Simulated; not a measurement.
Results of a calculation; reference values are marked as such.
All-electron atom: the curium ion Cm6+ in [Rn] 5f4.

Code: a radial shooting solver on a logarithmic mesh with Libxc functionals. Model: Dirac Kohn-Sham, PBE, spin-unpolarised, spherical densities, finite nucleus; open shells fill j = l - 1/2 first; Fermi nuclear charge, rms radius 5.8153 fm.

Energy parts (hartree):
total: -31332.0693
kinetic: 39254.8407
electron-nucleus: -81413.0464
Hartree: 11341.3167
exchange-correlation: -515.1803

Orbitals (lengths in bohr, moments of r in powers of bohr; r(90%) holds 90 % of the orbital's charge):
orbital  occ.  eigenvalue (hartree)  r(90%)   <1/r>
1s1/2       2             -4720.093  0.0238   132.4
2s1/2       2             -898.5932  0.0840   33.81
2p1/2       2             -868.9783  0.0724   33.83
2p3/2       4             -694.8316  0.0868   23.94
3s1/2       2             -232.2434   0.204   12.25
3p1/2       2             -218.4886   0.196   12.17
3p3/2       4             -177.9166   0.223   9.547
3d3/2       4             -156.0407   0.199   9.450
3d5/2       6             -148.0130   0.206   8.946
4s1/2       2             -62.90262   0.428   5.256
4p1/2       2             -56.57144   0.429   5.150
4p3/2       4             -45.76228   0.482   4.252
4d3/2       4             -35.67463   0.486   4.076
4d5/2       6             -33.71544   0.502   3.899
4f5/2       6             -20.43872   0.501   3.649
4f7/2       8             -19.90939   0.508   3.582
5s1/2       2             -16.56406   0.864   2.368
5p1/2       2             -14.01110   0.900   2.259
5p3/2       4             -11.29988    1.01   1.924
5d3/2       4              -7.52465    1.13   1.713
5d5/2       6              -7.11262    1.17   1.646
6s1/2       2              -4.64774    1.81   1.050
6p1/2       2              -3.82239    1.97  0.9583
6p3/2       4              -3.27088    2.21  0.8300
5f5/2       4              -2.97659    1.62   1.221
5f7/2       0              -2.91262    1.65   1.198

The highest occupied level is 5f5/2 at -80.997 eV. For comparison, the ionisation energy in NIST's Atomic Spectra Database is 97 eV (theoretical). In exact Kohn-Sham theory the highest level is minus the ionisation energy, but local and semilocal functionals leave it too shallow, through self-interaction and a potential that decays too fast; potentials with the right tail come closer. The electron density at the nucleus is 8.671e+06 e/bohr^3. The density falls to 0.001 e/bohr^3 at r = 3.06 bohr. Summed over all electrons, <r^2> = 39.78 bohr^2, which gives a Langevin (diamagnetic) susceptibility term of -31.5 x 10^-6 cm^3/mol.

Beside tabulated values, note that spin-unpolarised runs miss the spin-polarisation part of the exchange energy of open shells.

The calculation behind this took 0.24 s of wall time on one thread (processor not recorded).
